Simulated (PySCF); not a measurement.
**Frontier levels across methods**

C3H9As.
Structure used (PBE0-D3(BJ)/def2-SVP), in Å, numbered top down from 1:
```xyz
13
C3H9As angstrom
C     -1.3150   -0.0411   -1.0765
C     -0.6332   -0.4730    0.2134
C      0.8602   -0.7474    0.0743
As     1.9056    0.8664   -0.4322
H     -0.8916    0.8974   -1.4690
H     -2.3930    0.1194   -0.9248
H     -1.1982   -0.8046   -1.8625
H     -0.7937    0.2926    0.9931
H     -1.1207   -1.3877    0.5938
H      1.0388   -1.4907   -0.7210
H      1.2686   -1.1645    1.0058
H      3.2534    0.3011    0.0051
H      1.7072    1.5750    0.9070
```

Basis pcSseg-2 throughout (PySCF), one geometry. One conformer (not necessarily the lowest) at the PBE0-D3(BJ)/def2-SVP geometry, without solvent, vibrations or thermal averaging. The calculation is non-relativistic, for arsenic too.

Question: How do the orbital energies, the gap and the dipole change with the method?

Answer: 
```
   method                    kind  HOMO (eV)  LUMO (eV)  gap (eV)  μ (D)  SCF cycles
     BLYP                     GGA      -5.86      -0.54      5.32   1.12          13
     OPBE                     GGA      -5.94      -0.40      5.54   1.21          12
    B97-D                     GGA      -5.97      -0.49      5.48   1.17          12
      PBE                     GGA      -5.98      -0.60      5.38   1.17          13
      KT2                     GGA      -6.04      -0.67      5.36   1.16          12
      KT3                     GGA      -6.04      -0.67      5.37   1.12          12
      LDA                     LDA      -6.08      -0.77      5.31   1.21          13
     BP86                     GGA      -6.09      -0.58      5.51   1.18          13
    B97-2           global hybrid      -6.84       0.18      7.02   1.17          11
    B3LYP           global hybrid      -6.89      -0.10      6.78   1.13          11
     PBE0           global hybrid      -7.07       0.16      7.22   1.19          11
 mPW1PW91           global hybrid      -7.10       0.16      7.26   1.18          11
BHandHLYP           global hybrid      -8.06       0.80      8.86   1.14          10
CAM-B3LYP  range-separated hybrid      -8.36       0.95      9.32   1.13          11
  wB97X-D  range-separated hybrid      -8.86       1.85     10.71   1.16          11
       HF            Hartree–Fock      -9.55       2.56     12.11   1.22          10
  LC-wPBE  range-separated hybrid      -9.66       2.11     11.77   1.17          12
```

The HOMO spans 3.80 eV, from BLYP down to LC-wPBE, and the gap runs from 5.31 eV (LDA) to 12.11 eV (HF). Over the methods BLYP (0 %), OPBE (0 %), B97-D (0 %), PBE (0 %), KT2 (0 %), KT3 (0 %), LDA (0 %), BP86 (0 %), B97-2 (21 %), B3LYP (20 %), PBE0 (25 %), mPW1PW91 (25 %), BHandHLYP (50 %), HF (100 %), a straight line through the gap against the share of exact exchange rises by 0.68 eV for each 10 % (correlation coefficient 0.999). The dipole ranges from 1.12 D (KT3) to 1.22 D (HF). This basis has no diffuse functions.

Cost: 17 timed runs behind this (inputs of 13 atoms) needed 23 to 63 s of wall time each (median 46 s), on one thread of Arm Neoverse V2. Of these: HF/pcSseg-2 NMR shielding, 23 s; B3LYP/pcSseg-2 NMR shielding, 37 s; LDA/pcSseg-2 NMR shielding, 41 s; KT2/pcSseg-2 NMR shielding, 46 s; PBE/pcSseg-2 NMR shielding, 49 s; LC-wPBE/pcSseg-2 NMR shielding, 63 s. Each time covers all that its run computed. The hosts were shared with other jobs.
